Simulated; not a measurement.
Consider the silylene formation by 1,1-elimination: `F[SiH2]S[SiH](F)F` → `F[SiH](F)S` + `F[SiH]`.

Isolated molecules relaxed with PBE0-D4/def2-TZVP; ΔE leaves out vibrations. CCSD(T)/CBS adds triple-zeta CCSD(T) − MP2 to the extrapolated MP2 energy (def2 sets, frozen cores). This one scheme is used for every species. Functionals use def2-TZVPP. Each species was taken in one conformer, which may not be the lowest.

| species | r2SCANh energy (Eh) |
| --- | --- |
| `F[SiH2]S[SiH](F)F` | -1278.72245 |
| `F[SiH](F)S` | -888.70782 |
| `F[SiH]` | -389.90332 |

(1) Work out ΔE.

(2) What do rigid-rotor, harmonic-oscillator terms from PBE0-D4/def2-TZVP frequencies (298.15 K, 1 bar) make of the CCSD(T)/CBS value? (Estimate.)

Largest T1 diagnostic among the species: 0.015.

## Answers

(1) ΔE = (-888.70782) + (-389.90332) − (-1278.72245) = 0.11131 Eh = +292.2 kJ/mol. CCSD(T)/CBS gives +273.0 kJ/mol.

(2) The program gave: ΔZPE = -13.9 kJ/mol, ΔH = +262.1 kJ/mol, ΔS = 164 J/(mol·K), ΔG = +213.3 kJ/mol. Modes under 50 cm⁻¹ make the entropy rough.

In def2-TZVPP, CCSD(T) changes the Hartree–Fock value by +6.0 kJ/mol (the triples alone add +3.8 kJ/mol) and MP2 by +28.1 kJ/mol. Leaving LDA and LC-ωPBE aside and taking each functional with its dispersion term where it has one, the values, not all of them listed here, spread over 46.9 kJ/mol, from BLYP-D4 to r2SCAN0-D4. LDA lies +32.0 kJ/mol from PBE without D4. From BLYP to BHLYP (50 % exact exchange), in def2-TZVPP and without D4, ΔE moves by +36.2 kJ/mol.

Wall times of runs on species here (3 to 9 atoms): BLYP-D4/def2-TZVPP single point (3 runs), 0.4 to 2.3 s each; r2SCAN0-D4/def2-TZVPP single point (3 runs), 1.3 to 6.5 s each; PBE0-D4/def2-TZVP relaxation (3 runs), 3 to 59 s each; PBE0-D4/def2-TZVP vibrational analysis (3 runs), 3.7 s to 2.4 min each. They ran on 2 to 4 threads (processor not recorded). The program was a development build.
